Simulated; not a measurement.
Results of a calculation; reference values are marked as such.
Species: Th+. Configuration: [Rn] 6d1 7s2. Level of theory: Dirac Kohn-Sham, B86b exchange with PBE correlation, spin-unpolarised, spherical densities, finite nucleus; open shells are shared between the two j in proportion to 2j + 1; Fermi nuclear charge, rms radius 5.7848 fm (a radial shooting solver on a logarithmic mesh with Libxc functionals).

Unscreened Slater integrals over Kohn-Sham orbitals (cm^-1). Large and small components are both included.

| integral | value |
|---|---|
| F0(6d5/2,6d5/2) | 68227 |
| F2(6d5/2,6d5/2) | 36127 |
| F4(6d5/2,6d5/2) | 24058 |
| F0(6d5/2,6d3/2) | 69573 |
| F2(6d5/2,6d3/2) | 36797 |
| G2(6d5/2,6d3/2) | 36727 |
| G4(6d5/2,6d3/2) | 24471 |
| F0(6d5/2,7s1/2) | 58462 |
| G2(6d5/2,7s1/2) | 22419 |
| F0(6d5/2,6p3/2) | 79626 |
| F2(6d5/2,6p3/2) | 37643 |
| G1(6d5/2,6p3/2) | 40782 |
| G3(6d5/2,6p3/2) | 25592 |
| F0(6d3/2,6d3/2) | 71020 |
| F2(6d3/2,6d3/2) | 37623 |
| F0(6d3/2,7s1/2) | 59173 |
| G2(6d3/2,7s1/2) | 21075 |
| F0(6d3/2,6p3/2) | 82002 |
| F2(6d3/2,6p3/2) | 39797 |
| G1(6d3/2,6p3/2) | 44894 |
| G3(6d3/2,6p3/2) | 28096 |
| F0(7s1/2,7s1/2) | 53103 |
| F0(7s1/2,6p3/2) | 64025 |
| G1(7s1/2,6p3/2) | 7617.7 |
| F0(6p3/2,6p3/2) | 102460 |
| F2(6p3/2,6p3/2) | 56095 |

The calculation behind this took 0.25 s of wall time on one thread (processor not recorded).
